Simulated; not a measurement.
Task: Charge is removed step by step from the 5s level of neutral americium, starting from [Rn] 5f7 7s2. Calculated with a radial shooting solver on a logarithmic mesh with Libxc functionals: scalar-relativistic Kohn-Sham, PBEsol, spin-unpolarised, spherical densities, point nucleus. At the starting occupation the eigenvalue is -353.17 eV. Estimate the energy to remove one whole electron from this level, the eigenvalue at the end, and how far E(n) bends from a straight line.

Result: Delta-SCF 361.34 eV; final eigenvalue -371.08 eV; the deviation from the straight line is -2.246 eV at 0.5 electron removed, the largest on the grid computed. Slater's transition state (half an electron removed) gives 361.68 eV. Integrating minus the eigenvalue over the occupation (Janak's theorem) gives 361.83 eV. In this scalar-relativistic scheme the density is built from large components alone, so the theorem holds only approximately. The mean slope of the eigenvalue, de/dn, is 17.9 eV per electron.

Timing: 11 timed runs behind this needed 0.17 to 0.26 s of wall time each (median 0.18 s), on one thread (processor not recorded).
